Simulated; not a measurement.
Trial structure: BF4, start shape: square planar.

```xyz
5

B      0.0000     0.0000     0.0000
F      1.3873     0.0000     0.0000
F      0.0000     1.3873     0.0000
F     -1.3873     0.0000     0.0000
F      0.0000    -1.3873     0.0000
```
Charge 0, spin multiplicity 2.

What does the optimisation end at, by PBE-D3(BJ)/def2-TZVP, unrestricted?

After 4 energy evaluations the energy has fallen by 8.69 kcal/mol and the intended bonds are there, in a shape that is square planar. The end point (D4h): first-order saddle, 217i cm⁻¹. The lowest imaginary mode moves mainly F2, F3, F4, F5. The symmetry of the start probably held the run here.
Followed downhill from there, the structure relaxes by a further 47.2 kcal/mol and now the bonds are those of the previous point, in a shape that is tetrahedral (now against before: B–F 1.40 against 1.45 Å; sorted bond angles differing by up to 67°). The end point (D2d): minimum.

Final geometry:
```xyz
5

B      0.0000     0.0000     0.0000
F      1.1738     0.0000    -0.7715
F      0.0000     1.1738     0.7715
F     -1.1738     0.0000    -0.7715
F      0.0000    -1.1738     0.7715
```

At the end point <S²> = 0.75. Bonds are judged by distance (1.2 times the sum of covalent radii, 1.32 for bridging hydrogen, 1.5 where pieces are held stiffly; atoms across a flat four-ring of two O, N, S or halogen bridges, and doubly bridged s-block atoms, are not joined).
